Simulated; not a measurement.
Series: Si29H36 with surface Si-H replaced by Si-CH3. All species are isolated molecules in the gas phase. Each species was relaxed from one start; no search for lower structures was made at this level. All members: neutral, multiplicity 1. Level: PBE0-D3(BJ)/def2-SVP // PBE-D3(BJ)/def2-SVP.  Orbital energies are measured against the vacuum level.

```json
[
 {"species": "Si29H36 nanodot", "k (number of CH3 groups)": "0", "LUMO (eV)": "-1.82"},
 {"species": "Si29H35(CH3)1 nanodot, groups spread as far apart as possible", "k (number of CH3 groups)": "1", "LUMO (eV)": "-1.78"},
 {"species": "Si29H34(CH3)2 nanodot, groups spread as far apart as possible", "k (number of CH3 groups)": "2", "LUMO (eV)": "-1.75"},
 {"species": "Si29H32(CH3)4 nanodot, groups spread as far apart as possible", "k (number of CH3 groups)": "4", "LUMO (eV)": "withheld"},
 {"species": "Si29H30(CH3)6 nanodot, groups spread as far apart as possible", "k (number of CH3 groups)": "6", "LUMO (eV)": "-1.61"}
]
```

Fit LUMO = a + b·x to the 4 complete rows by least squares, with x = k, the number of CH3 groups. Give a, b and the rms residual, and predict the withheld value.

Means of the 4 rows: x̄ = 2.25, ȳ = -1.74 eV. Σ(x − x̄)² = 20.75 and Σ(x − x̄)(y − ȳ) = 0.72, so b = 0.035 and a = ȳ − b·x̄ = -1.819 eV. The rms residual is 0.002 eV. At x = 4 the line gives -1.68 eV. The run for Si29H32(CH3)4 nanodot, groups spread as far apart as possible gave -1.68 eV, so the line is off by 0.00 eV, within twice the rms residual.

Codes: unnamed code.
